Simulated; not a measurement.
One change: `[OH][GeH2][CH2][SiH](O)Cl` becomes `O[SiH](Cl)CF`.

PBE0-D4/def2-TZVP geometries, multiplicity 1. Each molecule was computed in one conformer, which needn't be the lowest.

Scalar relativity is left out up to krypton.

| property | `[OH][GeH2][CH2][SiH](O)Cl` |
| --- | --- |
| LUMO energy (ωB97M-V/def2-TZVPP) / eV | 1.43 |
| LUMO energy (PBE/def2-TZVPP) / eV | -1.10 |
| HOMO energy (B3LYP/def2-TZVPP) / eV | -8.12 |
| HOMO–LUMO gap (ωB97M-V/def2-TZVPP) / eV | 11.99 |
| LUMO energy (B3LYP/def2-TZVPP) / eV | -0.52 |
| LUMO energy (PBE0/def2-TZVPP) / eV | -0.24 |

Question: What does the change do to each property? (Best estimate.)

Answer: Computed: 
| property | `O[SiH](Cl)CF` | shift |
| --- | --- | --- |
| LUMO energy (ωB97M-V/def2-TZVPP) / eV | 1.77 | 0.34 |
| LUMO energy (PBE/def2-TZVPP) / eV | -0.94 | 0.16 |
| HOMO energy (B3LYP/def2-TZVPP) / eV | -8.40 | -0.28 |
| HOMO–LUMO gap (ωB97M-V/def2-TZVPP) / eV | 12.65 | 0.66 |
| LUMO energy (B3LYP/def2-TZVPP) / eV | -0.26 | 0.26 |
| LUMO energy (PBE0/def2-TZVPP) / eV | 0.01 | 0.25 |

With PBE0 the HOMO falls by 0.26 eV and the LUMO rises by 0.25 eV, so the gap widens by about 0.51 eV. PBE moves the HOMO by -0.15 eV and ωB97M-V by -0.32 eV.

B3LYP here is the variant with VWN-RPA as its local correlation; programs differ in this.

Positive LUMOs are unbound, so they and the gaps depend on the basis.

Wall-clock times of runs on species here (9 to 13 atoms): PBE0-D4/def2-TZVPP single point (2 runs), 2.9 to 4.5 s each on 2 to 4 threads, plus one NVIDIA H100 GPU for one of the runs; PBE0-D4/def2-TZVP relaxation (2 runs), 42 to 74 s each on 2 to 4 threads, plus one NVIDIA H100 GPU for one of the runs. They ran on AMD EPYC 7R13 or Arm Neoverse V1. The hosts and some GPUs were shared with other jobs. The program was a development build.
